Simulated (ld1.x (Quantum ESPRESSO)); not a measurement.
Scattering properties, PAW potential for uranium (U)

- Element: uranium
- Generator: ld1.x (Quantum ESPRESSO) 7.5
- Type: PAW
- Functional: revPBE
- Relativity: scalar-relativistic
- Frozen core: [Xe] 4f14 5d10
- Valence charge: 14
- Reference configuration: 5f3 6s2 6p6 6d0 7s0 7p0 (charge +3)
- Partial waves: 6s (bound): rcut 1.85, rcutus 3.10 bohr; 7s (bound, empty): rcut 1.85, rcutus 3.10 bohr; 6p (bound): rcut 2.45, rcutus 2.80 bohr; 7p (bound, empty): rcut 2.45, rcutus 2.80 bohr; 6d (bound, empty): rcut 1.90, rcutus 2.40 bohr; 6d channel at -1.3 Ry: rcut 1.90, rcutus 2.40 bohr; 5f (bound): rcut 1.30, rcutus 1.50 bohr; 5f channel at -0.55 Ry: rcut 1.30, rcutus 1.50 bohr
- Local potential: all-electron potential smoothed inside 1.65 bohr (lloc = -1)
- Core correction: Bessel-smoothed model core inside 0.85 bohr
- Augmentation charge: PSQ, radius 1.15 bohr

The phase is arctan(r·u′/u) with u = r·R(r), unwrapped; energies in Ry, scanned from -7 to 5 Ry. A pole is an energy at which the radial function vanishes at the test radius. The pseudo phase is shifted by a multiple of π to meet the all-electron one at the reference energy, and phase errors are pseudo minus all-electron; the curves can meet again beyond the range given. Levels narrower than the energy grid can be missing from the lists of poles.

```tsv
channel	radius (bohr)	reference energy (Ry)	poles, all-electron	poles, pseudo	unbroken range about the reference energy with phases within 0.05 rad	phase error 1 Ry above the reference energy (rad)
s	3.35	-1.60	-5.16, -0.04	-5.16, -2.54, -0.04	-2.4 to 1.6	+0.003
p	3.35	-1.18	-3.24, 1.42	-6.01, -3.25, 0.60, 4.76	-5.9 to -0.7	-0.063
d	3.35	-1.63	-1.11, 3.65	-1.11, 3.28	below 0.9	-0.000
f	3.35	-1.89	-1.83, 1.52	-1.83, 1.52	below 3.7	+0.000
```

Note: ghost state, extra bound levels that the all-electron valence spectrum of the same l lacks: s at -34.7 eV (p not tested). A true bound ghost makes a file unfit for plane-wave use. Its overlap operator is not positive definite in a basis up to 400 Ry (lowest eigenvalue p -0.09), so the file is unfit for use: the generalised eigenproblem breaks down once the basis is large enough, and its test numbers describe a broken file.

Phases in the d channel:

```
E (Ry)  all-electron  pseudo
 -7.00         1.442   1.442
 -6.74         1.439   1.439
 -6.48         1.435   1.435
 -6.22         1.431   1.431
 -5.96         1.427   1.427
 -5.70         1.422   1.422
 -5.44         1.417   1.417
 -5.18         1.411   1.411
 -4.92         1.405   1.405
 -4.66         1.397   1.397
 -4.40         1.389   1.389
 -4.14         1.379   1.379
 -3.88         1.367   1.367
 -3.62         1.352   1.352
 -3.36         1.334   1.334
 -3.10         1.309   1.309
 -2.84         1.274   1.274
 -2.58         1.218   1.218
 -2.32         1.115   1.115
 -2.06         0.845   0.845
 -1.80        -0.264  -0.264
 -1.54        -1.250  -1.250
 -1.28        -1.496  -1.496
 -1.02        -1.602  -1.602
 -0.76        -1.670  -1.670
 -0.50        -1.726  -1.727
 -0.24        -1.785  -1.786
  0.02        -1.857  -1.859
  0.28        -1.964  -1.966
  0.54        -2.153  -2.162
  0.80        -2.575  -2.607
  1.06        -3.419  -3.483
  1.32        -4.054  -4.094
  1.58        -4.323  -4.349
  1.84        -4.455  -4.475
  2.10        -4.533  -4.550
  2.36        -4.584  -4.601
  2.62        -4.622  -4.639
  2.88        -4.651  -4.671
  3.14        -4.674  -4.698
  3.40        -4.695  -4.725
  3.66        -4.713  -4.753
  3.92        -4.731  -4.788
  4.18        -4.747  -4.840
  4.44        -4.764  -4.949
  4.70        -4.782  -5.477
  4.96        -4.802  -7.420
```

The phases are scanned on a grid, which can step over a narrow ghost, so a range of agreement may be shorter than given.

Run time: the run behind this needed 1.7 s on one thread (processor not recorded).
